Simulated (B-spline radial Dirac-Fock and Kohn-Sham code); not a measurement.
These are calculated numbers from a B-spline atomic structure program; the model is multi-electron Dirac-Fock with separately optimised hole states, Breit and Lamb-shift corrections added in first order. Free neutral atoms.

Q: Order these X-ray lines by photon energy, lowest first.
A. Cd Lα1
B. La Lα1
C. Ac Mγ
D. Pa Mα1
E. Te Lβ3
F. Bi Mα1

A: F (2425.2 eV), D (3085.6 eV), A (3134.6 eV), C (3277.2 eV), E (4124.3 eV), B (4650.5 eV).
